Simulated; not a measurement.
`C[CH2][Al]([OH])[O]C` → `[CH2]` (triplet) + `C[O][Al]([CH3])[OH]`  (formal loss of a carbene)

Gas-phase electronic energies from the program, PBE0-D4/def2-TZVP geometries. CCSD(T)/CBS is the MP2 limit (def2-TZVPP, def2-QZVPP) plus CCSD(T) − MP2 in def2-TZVPP, frozen cores. This one scheme is used for every species. DFT in def2-TZVPP. Triplets are unrestricted, without spin–orbit coupling. One conformer a species, not always the lowest.

```csv
level,ΔE (eV)
PBE,4.31
CCSD/CBS(def2),4.20
```

Question: What does CCSD(T)/CBS give? (Best estimate.)

Answer: Computed: +4.31 eV. The listed levels differ from it by 0.00, -0.11 eV.

Question: What do rigid-rotor, harmonic-oscillator terms from PBE0-D4/def2-TZVP frequencies (298.15 K, 1 bar) make of the CCSD(T)/CBS value? (Best estimate.)

Answer: The calculation gave: ΔZPE = -0.32 eV, ΔH = +4.06 eV, ΔS = 170 J/(mol·K), ΔG = +3.53 eV. Open shells count their whole term as degenerate. Modes under 50 cm⁻¹ make the entropy rough.

Largest T1 diagnostic among the species: 0.012.

Leaving LDA and LC-ωPBE aside and taking each functional with its dispersion term where it has one, the values, not all of them listed here, spread over 0.40 eV, from r2SCAN0-D4 to ωB97X-V. LDA lies +0.76 eV from PBE without D4. From PBE to PBE0 (25 % exact exchange), in def2-TZVPP and without D4, ΔE moves by −0.08 eV.

CCSD(T)/CBS has its own doubt, a few kJ/mol and more with outer-core shells, so smaller differences from it don't rank the levels.

Wall-clock times of runs on species here (3 to 15 atoms): PBE0-D4/def2-TZVPP single point (3 runs), 0.5 to 4.1 s each on 2 to 4 threads, plus one NVIDIA H100 GPU for one of the runs; PBE0-D4/def2-TZVP vibrational analysis (3 runs), 1.9 s to 2.3 min each on 2 to 4 threads, plus one NVIDIA H100 GPU for one of the runs. They ran on AMD EPYC 7R13 or Arm Neoverse V2. The hosts and some GPUs were shared, so the times are rough. The program was a development build.
